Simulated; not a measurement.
Species: Ac LXI. Configuration: [Ar] 3d10 4s1.

All-electron calculation, scalar-relativistic Kohn-Sham, PBE, spin-unpolarised, spherical densities, point nucleus. Program: a radial shooting solver on a logarithmic mesh with Libxc functionals.

Energy parts (hartree):
| part | energy |
|---|---|
| total | -22657.1034 |
| kinetic | 26755.7201 |
| electron-nucleus | -52687.7131 |
| Hartree | 3579.1334 |
| exchange-correlation | -304.2439 |

Orbitals (lengths in bohr, moments of r in powers of bohr; <r^-3> diverges for s and p1/2; r(max) is where P^2 peaks):
orbital  occ.  eigenvalue (hartree)  <r^-3>    r(max)
1s          2             -4071.828       -  0.008602
2s          2             -859.0079       -   0.05069
2p          6             -742.4927   41580   0.04295
3s          2             -306.3254       -    0.1419
3p          6             -273.3148   10470    0.1434
3d         10             -244.7999    1206    0.1164
4s          1             -152.8340       -    0.2968

The highest occupied level is 4s at -4158.8 eV. The density falls to 0.001 e/bohr^3 at r = 0.70 bohr. Summed over all electrons, <r^2> = 0.5773 bohr^2, which gives a Langevin (diamagnetic) susceptibility term of -0.457 x 10^-6 cm^3/mol. For comparison, the ionisation energy in NIST's Atomic Spectra Database is 4175 eV (semi-empirical). In exact Kohn-Sham theory the highest level is minus the ionisation energy, but local and semilocal functionals leave it too shallow, through self-interaction and a potential that decays too fast; potentials with the right tail come closer.

Beside tabulated values, note that spin-unpolarised runs miss the spin-polarisation part of the exchange energy of open shells, and scalar-relativistic runs lack spin-orbit coupling.

Time and hardware: the run behind this took 0.1 s on one thread (processor not recorded).
